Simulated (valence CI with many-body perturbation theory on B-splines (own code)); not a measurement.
## Forbidden lines of Fm⁶⁶⁺

Computed by configuration interaction combined with many-body perturbation theory (CI+MBPT): six valence electrons over a frozen Dirac-Fock core [Ar] 3d10, radial functions for each j: 9 s, 9 p, 8 d, 6 f, 3 g, 1 h, with the one-electron correlation potential Σ1, the two-electron term Σ2, the three-electron term Σ3, Breit, model QED; selected CI, second order for the rest, scaled by the run's own slope (own B-spline code, finite nucleus).

The last digits are not significant, and no measured levels were compared; by estimate large intervals hold to a few tenths of a per cent, small ones and those within an open d or f shell to about a per cent. Among the levels kept, up to 690 cm⁻¹ of a level comes from second order outside the variational space, and about a tenth of that is noise between levels of different J, which matters for small intervals.

Lines 1 to 16 of 16 in falling wavelength, among levels below 6208.6 × 10³ cm⁻¹, chosen from the decays that carry over 1 % of a level's rate. Wavelengths and rates use the calculated energies. Electric multipoles are in the length gauge with retardation, E1 and E2 with the static RPA response of the core. M1 uses the relativistic operator with retardation. Weak lines are less certain than strong ones. Lines between different terms over intervals too small for the method are left out, as are lines whose strength nearly cancels.

Levels are named by their leading jj configuration (3d3/2^4 stands for four electrons in 3d with j = 3/2), which in mixed levels can hold well under half, so a name can repeat and another be missing. Letters in brackets count levels of one name in rising energy.

| λ vac (nm) | Upper | Lower | Type | A (s⁻¹) | Branch % |
| --- | --- | --- | --- | --- | --- |
| 263.9 | (4s^2 4p1/2^2 4p3/2 4d3/2) J=0 | (4s^2 4p1/2^2 4p3/2 4d3/2) J=2 | E2 | 4.35e-02 | 9.2 |
| 90.46 | (4s^2 4p1/2^2 4p3/2^2) J=0 | (4s^2 4p1/2^2 4p3/2^2) J=2 | E2 | 1.05e+01 | 100.0 |
| 13.54 | (4s^2 4p1/2^2 4p3/2 4d5/2) J=4 | (4s^2 4p1/2^2 4p3/2 4d3/2) J=3 | M1 | 4.54e+06 | 97.9 |
| 4.858 | (4s^2 4p1/2^2 4p3/2 4d3/2) J=0 | (4s^2 4p1/2^2 4p3/2^2) J=2 | M2 | 4.31e-01 | 90.8 |
| 3.557 | (4s^2 4p1/2^2 4p3/2 4d5/2) J=4 | (4s^2 4p1/2^2 4p3/2^2) J=2 | M2 | 8.75e+04 | 1.9 |
| 2.636 | (4s^2 4p1/2 4p3/2^3) J=1 | (4s^2 4p1/2^2 4p3/2^2) J=0 | M1 | 3.08e+08 | 24.4 |
| 2.625 | (4s^2 4p1/2 4p3/2^2 4d3/2) J=0 | (4s^2 4p1/2^2 4p3/2 4d3/2) J=1 | M1 | 9.37e+08 | 1.2 |
| 2.601 | (4s^2 4p1/2 4p3/2^3) J=2 | (4s^2 4p1/2^2 4p3/2^2) J=0 | E2 | 3.96e+07 | 5.4 |
| 2.599 | (4s^2 4p1/2 4p3/2^2 4d3/2) J=2 [a] | (4s^2 4p1/2^2 4p3/2 4d3/2) J=2 | M1 | 5.00e+08 | 2.1 |
| 2.574 | (4s^2 4p1/2 4p3/2^2 4d3/2) J=4 | (4s^2 4p1/2^2 4p3/2 4d3/2) J=3 | M1 | 1.58e+08 | 37.3 |
| 2.574 | (4s^2 4p1/2 4p3/2^2 4d3/2) J=4 | (4s^2 4p1/2^2 4p3/2 4d3/2) J=3 | E2 | 1.05e+08 | 24.9 |
| 2.561 | (4s^2 4p1/2 4p3/2^3) J=1 | (4s^2 4p1/2^2 4p3/2^2) J=2 | M1 | 8.23e+08 | 65.1 |
| 2.561 | (4s^2 4p1/2 4p3/2^3) J=1 | (4s^2 4p1/2^2 4p3/2^2) J=2 | E2 | 1.10e+08 | 8.7 |
| 2.540 | (4s^2 4p1/2 4p3/2^2 4d3/2) J=4 | (4s^2 4p1/2^2 4p3/2 4d3/2) J=2 | E2 | 4.63e+07 | 10.9 |
| 2.528 | (4s^2 4p1/2 4p3/2^3) J=2 | (4s^2 4p1/2^2 4p3/2^2) J=2 | M1 | 4.98e+08 | 67.8 |
| 2.528 | (4s^2 4p1/2 4p3/2^3) J=2 | (4s^2 4p1/2^2 4p3/2^2) J=2 | E2 | 1.57e+08 | 21.4 |

The calculation behind this took 11 min of wall time on one thread of Intel Xeon at 2.3 GHz. The host was shared with other jobs, which can slow a run.
